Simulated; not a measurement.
A set of 12 reactions (isomerisation), with CCSD(T)/CBS values in kJ/mol:

```json
{"reaction": "`[SH][GeH]1[CH2][NH]1` → `N=[CH][GeH2][SH]`", "ΔE": "-41.7"}
{"reaction": "`BrC1CO1` → `CC(=O)Br`", "ΔE": "-151.3"}
{"reaction": "`OB([SiH3])CF` → `FCOB[SiH3]`", "ΔE": "59.0"}
{"reaction": "`N[SiH]1CN1` → `N=C[SiH2]N`", "ΔE": "8.5"}
{"reaction": "`ClC1=CC[SiH2]1` → `[SiH3]C1(Cl)C=C1`", "ΔE": "152.8"}
{"reaction": "`C#CS(C)=O` → `C=CC(O)=S`", "ΔE": "-231.5"}
{"reaction": "`NC1=CC1` → `C1=CNC1`", "ΔE": "-50.9"}
{"reaction": "`N=C(N)S` → `NC(N)=S`", "ΔE": "-53.6"}
{"reaction": "`C1[SiH2]CS1` → `SC1C[SiH2]1`", "ΔE": "96.4"}
{"reaction": "`C/C=C/N` → `C=CCN`", "ΔE": "30.9"}
{"reaction": "`C=C(F)C(=N)O` → `N#CCOCF`", "ΔE": "16.1"}
{"reaction": "`C[CH](F)[GaH][NH2]` → `[CH3][Ga]([NH2])[CH2]F`", "ΔE": "-24.4"}
```

Computed with an electronic-structure code on PBE0-D4/def2-TZVP structures; ΔE is electronic, products minus reactants. CCSD(T)/CBS is the MP2 limit (def2-TZVPP, def2-QZVPP) plus CCSD(T) − MP2 in def2-TZVPP, frozen cores. DFT in def2-TZVPP. B3LYP here is the variant with VWN-RPA as its local correlation; programs differ in this. For Br, Ga, Ge outer-core shells are correlated without core-valence functions, which leaves a few kJ/mol of doubt a bond. Scalar relativity is left out up to krypton. Each species was taken in one conformer, which may not be the lowest. Close contacts that the SMILES don't draw, and that count in the energies: S···Si 2.59 Å in `C1[SiH2]CS1`.

Task: Give the mean, mean absolute and largest difference (level minus CCSD(T)/CBS, kJ/mol) for: PBE-D4, r2SCAN-D4, PBE0-D4, B3LYP-D4, ωB97M-V, B2PLYP, PBE, r2SCAN, B3LYP, MP2/def2-TZVPP, CCSD/def2-TZVPP, MP2/def2-QZVPP, SCS-MP2/def2-QZVPP, CCSD/CBS(def2). (An estimate is asked.)

Result: The calculation gave: 
```json
{"level": "PBE-D4", "mean": "4.2", "mean absolute": "7.4", "largest": "26.6"}
{"level": "r2SCAN-D4", "mean": "3.2", "mean absolute": "8.2", "largest": "23.9"}
{"level": "PBE0-D4", "mean": "4.0", "mean absolute": "7.9", "largest": "19.9"}
{"level": "B3LYP-D4", "mean": "-2.3", "mean absolute": "7.9", "largest": "-14.7"}
{"level": "ωB97M-V", "mean": "0.4", "mean absolute": "4.2", "largest": "-10.4"}
{"level": "B2PLYP", "mean": "-2.1", "mean absolute": "4.7", "largest": "-10.3"}
{"level": "PBE", "mean": "4.0", "mean absolute": "7.2", "largest": "24.0"}
{"level": "r2SCAN", "mean": "3.2", "mean absolute": "8.2", "largest": "23.3"}
{"level": "B3LYP", "mean": "-2.6", "mean absolute": "7.6", "largest": "-15.5"}
{"level": "MP2/def2-TZVPP", "mean": "0.8", "mean absolute": "3.9", "largest": "-12.6"}
{"level": "CCSD/def2-TZVPP", "mean": "-3.4", "mean absolute": "4.8", "largest": "-12.8"}
{"level": "MP2/def2-QZVPP", "mean": "2.6", "mean absolute": "5.3", "largest": "12.6"}
{"level": "SCS-MP2/def2-QZVPP", "mean": "-0.5", "mean absolute": "3.8", "largest": "-17.9"}
{"level": "CCSD/CBS(def2)", "mean": "-0.6", "mean absolute": "1.6", "largest": "-5.7"}
```

The largest T1 diagnostic in the set is 0.018, for `C=CC(O)=S` (customary mark 0.02).

CCSD(T)/CBS is a level of theory with its own doubt, and the functionals carry their triple-zeta basis error, so these figures describe this set and don't rank the functionals.

Wall-clock times of runs on species here (7 to 12 atoms): PBE-D4/def2-TZVPP single point (24 runs), 0.75 to 4 s each; B3LYP-D4/def2-TZVPP single point (24 runs), 1.1 to 6.5 s each; B97M-V/def2-TZVPP single point (16 runs), 2 to 15 s each; wB97M-V/def2-TZVPP single point (24 runs), 2.4 to 16 s each; PBE0-D4/def2-TZVP relaxation (24 runs), 8 to 61 s each; PBE0-D4/def2-TZVP vibrational analysis (16 runs), 29 s to 3.2 min each. They ran on 2 to 4 threads of various AMD EPYC, Arm Neoverse and Intel Xeon processors (where recorded). Some hosts were shared, so the times are rough. The program was a development build.
